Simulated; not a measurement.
Reaction (cleavage of the Si–Si bond): `C[SiH2][SiH](F)Cl` + `[NH2][ZnH]` → `C[SiH2][NH][ZnH]` + `F[SiH2]Cl`

Calculated with an electronic-structure code (gas phase, PBE0-D4/def2-TZVP geometries, no zero-point term in ΔE). CCSD(T)/CBS is the MP2 limit (def2-TZVPP, def2-QZVPP) plus CCSD(T) − MP2 in def2-TZVPP, frozen cores. This one scheme is used for every species. DFT in def2-TZVPP. B3LYP here is the variant with VWN-RPA as its local correlation; programs differ in this. Scalar relativity is left out up to krypton. One conformer a species, not always the lowest.

`C[SiH2][SiH](F)Cl`:

Cartesian coordinates in Å:
```
C -1.235 -1.174 -0.225
Si -0.024 -0.281 0.888
Si 1.126 1.357 -0.325
F 0.101 2.458 -0.870
Cl 1.989 0.463 -1.962
H -0.713 -1.627 -1.071
H -1.983 -0.482 -0.616
H -1.752 -1.964 0.324
H 1.003 -1.210 1.435
H -0.715 0.375 2.033
H 2.202 2.085 0.388
```

`[NH2][ZnH]`:

Cartesian coordinates in Å:
```
N 0.208 0.239 0.773
Zn -0.453 -0.230 -0.853
H 0.787 1.060 0.863
H 0.556 -0.471 1.399
H -1.099 -0.598 -2.182
```

`C[SiH2][NH][ZnH]`:

```xyz
11

C     0.124    0.499   -1.368
Si    0.938    0.449    0.315
N    -0.058   -0.460    1.373
Zn   -1.643   -1.259    0.960
H     0.005   -0.505   -1.785
H     0.735    1.074   -2.070
H    -0.859    0.977   -1.324
H     1.145    1.851    0.794
H     2.305   -0.141    0.174
H     0.272   -0.562    2.323
H    -2.965   -1.923    0.607
```

`F[SiH2]Cl`:

Cartesian coordinates in Å:
```
F 1.037 0.779 -0.925
Si -0.076 0.091 -0.023
Cl 0.667 -1.650 0.727
H -1.239 -0.217 -0.878
H -0.389 0.997 1.098
```

| level | ΔE (kJ/mol) | difference from CCSD(T)/CBS |
| --- | --- | --- |
| PBE-D4 | -48.0 | 25.0 |
| r2SCAN-D4 | -65.9 | 7.1 |
| PBE0-D4 | -56.9 | 16.1 |
| B3LYP-D4 | -66.7 | 6.3 |
| ωB97X-V | -67.7 | 5.3 |
| ωB97M-V | -73.5 | -0.5 |
| B2PLYP | -74.0 | -1.0 |
| PBE | -48.2 | 24.8 |
| r2SCAN | -66.2 | 6.8 |
| PBE0 | -57.4 | 15.6 |
| B3LYP | -67.0 | 6.0 |
| HF/def2-TZVPP | -90.2 | -17.2 |
| MP2/def2-TZVPP | -82.6 | -9.6 |
| SCS-MP2/def2-TZVPP | -84.3 | -11.3 |
| CCSD/def2-TZVPP | -77.7 | -4.7 |
| CCSD(T)/def2-TZVPP | -75.9 | -2.9 |
| HF/def2-QZVPP | -91.5 | -18.5 |
| MP2/def2-QZVPP | -81.4 | -8.4 |
| SCS-MP2/def2-QZVPP | -83.1 | -10.1 |
| HF/CBS(def2) | -91.7 | -18.7 |
| MP2/CBS(def2) | -79.8 | -6.8 |
| CCSD/CBS(def2) | -74.8 | -1.8 |
| CCSD(T)/CBS | -73.0 | 0 |

Largest T1 diagnostic among the species: 0.016.

From PBE to PBE0 (25 % exact exchange), in def2-TZVPP and without D4, ΔE moves by −9.2 kJ/mol. In def2-TZVPP, CCSD(T) changes the Hartree–Fock value by +14.3 kJ/mol (the triples alone add +1.8 kJ/mol) and MP2 by +7.6 kJ/mol.

Wall times of runs on species here (5 to 11 atoms): PBE-D4/def2-TZVPP single point (4 runs), 1.3 to 2.8 s each on 2 to 4 threads; r2SCAN-D4/def2-TZVPP single point (4 runs), 2.3 to 6 s each on 2 to 4 threads; wB97X-V/def2-TZVPP single point (4 runs), 3.3 to 9 s each on 2 to 4 threads; CCSD(T)/def2-QZVPP single point, 14 s on one NVIDIA H100 GPU, with 2 threads; PBE0-D4/def2-TZVP relaxation (4 runs), 9 to 52 s each on 2 to 4 threads; CCSD(T)/def2-TZVPP single point (2 runs), 6.5 s to 3.1 min each on 2 to 4 threads. They ran on various AMD EPYC, Arm Neoverse and Intel Xeon processors (where recorded). Some hosts and some GPUs were shared with other jobs. The program was a development build.
